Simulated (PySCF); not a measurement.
# Chlorodimethylsilane: full NMR table

```yaml
Formula: C2H7ClSi
SMILES: C[SiH](C)Cl
InChI: InChI=1S/C2H7ClSi/c1-4(2)3/h4H,1-2H3
Point_group_of_the_computed_structure: Cs
Degrees_of_unsaturation: 0
Carbon_signals: 1
Proton_signals: 2
```

Atom-mapped SMILES (the numbers label the heavy atoms): `[CH3:1][SiH:2]([CH3:3])[Cl:4]`. Each H is labelled by its parent atom.

Isolated molecule, fast rotation and ring inversion assumed for equivalent nuclei, no relativistic terms, a single conformation. Geometry from PBE0-D3(BJ)/def2-TZVP; GIAO B97-2/pcSseg-2 shieldings; PySCF.

Shifts are taken against calculated references (same method and geometry level): TMS for ¹H, ¹³C, ²⁹Si.

```tsv
carbon	δC, type	δH (multiplicity)	HMBC from (2–3 bonds)	span of the C tensor (ppm)
C1/C3	2.5, CH3	0.40 (d)	H(Si2), H(C1)/H(C3)	17
```

Other nuclei:
| atoms | nucleus | environment | δ (ppm) | σ (ppm) |
| --- | --- | --- | --- | --- |
| H(Si2) | ¹H | hydrogen on a silicon bonded to 2 C, Cl | 5.31 | 26.32 |
| Si2 | ²⁹Si | silicon bonded to 2 C, Cl, H | 14.2 | 334.2 |

1. Carbon types of the structure: 2 × CH3, leaving 1 H on heteroatoms.
2. δC 2.5: methyl carbon bonded to Si; an electropositive neighbour leaves it electron-rich and shielded.
3. δH 5.31: hydrogen on a silicon bonded to 2 C, Cl.
4. δH 0.40: hydrogen on a methyl carbon bonded to Si; an electropositive neighbour shields it, as in TMS itself.

Shifts are as computed. Against solution values, carbons near 30 ppm lie about +3 ppm off and those near 130 ppm about +7 ppm. Of 1211 compounds with measured shifts, 218 miss one by over three times the rms of a fit or turn the order of signals round; such compounds aren't used in these exercises. Multiplicities follow the n + 1 count of equivalent neighbours, as no J values were calculated; m marks all less simple cases, F and P coupling included.

The B97-2/pcSseg-2 NMR shielding run behind this (11 atoms in its input) took 18 s of wall time on one thread of Arm Neoverse V2, with a peak memory of 0.94 GiB. The host was shared with other jobs, which can slow a run.
